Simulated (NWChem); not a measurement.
```json
[
 {"": "A", "SMILES": "[SiH]1(OC(=O)O1)F", "formula": "CHFO3Si", "geometry optimised at": "PBE-D3(BJ)/def2-SVP"},
 {"": "B", "SMILES": "[OH][Ga]([OH])[OH]", "formula": "GaH3O3", "geometry optimised at": "PBE0/def2-SVP"},
 {"": "C", "SMILES": "[F][Ga]([Cl])[Cl]", "formula": "GaCl2F", "geometry optimised at": "PBE0/def2-SVP"},
 {"": "D", "SMILES": "C(=C)[Si@H](F)C", "formula": "C3H7FSi", "geometry optimised at": "PBE0/def2-SVP"}
]
```

Rank by dipole moment, lowest first, as NWChem gives it at B3LYP/6-31G*. Flexible species stand in one conformer each, which need not be the lowest.

B (0.00 D), C (0.60 D), D (1.75 D), A (3.79 D)
